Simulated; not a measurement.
Reactions of C2H6BFO (`CBC(O)F`).

Program: an electronic-structure code. Geometries: PBE0-D4/def2-TZVP. ΔE: electronic, gas phase. CCSD(T)/CBS is the MP2 limit (def2-TZVPP, def2-QZVPP) plus CCSD(T) − MP2 in def2-TZVPP, frozen cores. This one scheme is used for every species, atoms too. Functionals use def2-TZVPP. Open shells (•) are unrestricted, without spin–orbit coupling. Spin–orbit coupling would lower the free atoms: a little for B, C, F, O. For Ga outer-core shells are correlated without core-valence functions, so the limit isn't a true one: a few kJ/mol of doubt a bond, and 10 to 20 or more in all where bonds break to atoms. Scalar relativity is left out up to krypton. One conformer a species, not always the lowest. Close contacts that the SMILES don't draw, and that count in the energies: Cl···B 2.39 Å in `CBC(F)Cl`.

| reaction | ωB97X-V (kJ/mol) | PBE-D4 (kJ/mol) | CCSD(T)/CBS(def2) (kJ/mol) |
| --- | --- | --- | --- |
| `CBC(O)F` → B• + 2 C• + F• + 6 H• + O• | 4204 | 4302 | 4188 |
| `CBC(O)F` + `O[SiH2][SiH3]` → `CBO[SiH2][SiH3]` + `OCF` | -153 | -148 | -156 |
| `CBC(O)F` → `CCOBF` | -310 | -301 | -320 |
| `CBC(O)F` + `CC(=O)O` → `CBOC(C)=O` + `OCF` | -124 | -117 | -128 |
| `CBC(O)F` + `[CH3][GaH][SiH3]` → `C[BH][GaH][CH3]` + `OC(F)[SiH3]` | 55 | 58 | 52 |
| `CBC(O)F` + `FCCl` → `CBC(F)Cl` + `OCF` | -24 | -31 | -27 |

Largest T1 diagnostic: 0.015, for `CC(=O)O`.

Wall times of runs on species here (5 to 14 atoms): PBE-D4/def2-TZVPP single point (12 runs), 0.7 to 3.7 s each; PBE0-D4/def2-TZVP vibrational analysis (9 runs), 9.5 s to 4.1 min each. They ran on 2 to 4 threads of various AMD EPYC, Arm Neoverse and Intel Xeon processors (where recorded). Some hosts were shared, and the program was a development build.
